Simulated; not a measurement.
Program: an electronic-structure code. Geometries: PBE0-D4/def2-TZVP. ΔE: electronic, gas phase. CBS: MP2 limit from def2 TZ/QZ plus the TZ coupled-cluster correction, frozen cores. This one scheme is used for every species. Functionals use def2-TZVPP. Each species was taken in one conformer, which may not be the lowest.

Reaction (ligand exchange at a B–S bond): `C=C(N)SBO` + NH₃ → `NBO` + `C=C(N)S`

`C=C(N)SBO`:

Z-matrix (Å, degrees):
```
C
C 1 1.331
H 1 1.080 2 120.9
H 1 1.085 2 120.9 3 -179.4
N 2 1.404 1 124.3 3 172.7
S 2 1.771 1 120.9 3 -4.8
H 5 1.012 2 112.9 1 134.5
H 5 1.012 2 112.8 1 7.8
B 6 1.827 2 103.4 1 132.2
O 9 1.341 6 124.9 2 6.1
H 9 1.195 6 114.6 2 -174.2
H 10 0.976 9 111.4 6 5.4
```

NH₃:

Cartesian coordinates in Å:
```
N -0.143 0.162 0.181
H 0.391 -0.555 0.657
H -0.760 -0.309 -0.469
H 0.512 0.703 -0.370
```

`NBO`:

```xyz
7

N    -0.351   -1.008    0.038
B     0.154    0.264   -0.239
O     0.192    1.193    0.769
H    -0.688   -1.271    0.949
H    -0.406   -1.732   -0.653
H     0.545    0.525   -1.346
H     0.553    2.031    0.482
```

`C=C(N)S`:

Z-matrix (Å, degrees):
```
C
C 1 1.335
H 1 1.084 2 120.3
H 1 1.080 2 121.7 3 178.1
N 2 1.384 1 125.4 3 -8.3
S 2 1.770 1 124.1 3 176.6
H 5 1.008 2 115.2 1 139.0
H 5 1.008 2 114.5 1 5.4
H 6 1.340 2 95.9 1 -27.6
```

| level | ΔE (kJ/mol) |
| --- | --- |
| ωB97X-V | -24.9 |
| CCSD/def2-TZVPP | -25.8 |

Q: What does CCSD(T)/CBS give? (Best estimate.)

A: Computed: -19.8 kJ/mol. The listed levels differ from it by -5.1, -6.0 kJ/mol.

Largest T1 diagnostic among the species: 0.013.

The D4 term adds +9.0 kJ/mol with B3LYP and +5.0 kJ/mol with PBE0; it sums over pairs of atoms, weighted by their polarisabilities, and B3LYP, whose exchange is more repulsive, gets the larger term. From PBE to PBE0 (25 % exact exchange), in def2-TZVPP and without D4, ΔE moves by −3.8 kJ/mol. In def2-TZVPP, CCSD(T) changes the Hartree–Fock value by +27.6 kJ/mol (the triples alone add +6.1 kJ/mol) and MP2 changes it by +29.8 kJ/mol.

B3LYP here is the variant with VWN-RPA as its local correlation; programs differ in this.

CCSD(T)/CBS has its own doubt, a few kJ/mol and more with outer-core shells, so smaller differences from it don't rank the levels.

Wall times of runs on species here (4 to 12 atoms): PBE0-D4/def2-TZVPP single point (4 runs), 0.46 to 3.9 s each on 2 to 4 threads; wB97X-V/def2-TZVPP single point (4 runs), 1.9 to 9.5 s each on 2 to 4 threads; PBE0-D4/def2-TZVP relaxation (4 runs), 2.4 to 43 s each on 2 to 4 threads; CCSD(T)/def2-TZVPP single point (4 runs), 1.6 s to 5.2 min each on 2 to 4 threads; PBE0-D4/def2-TZVP vibrational analysis (3 runs), 7.5 s to 2 min each on 2 threads. They ran on AMD EPYC 7R13 or Arm Neoverse V1 (where recorded). Some hosts were shared, and the program was a development build.
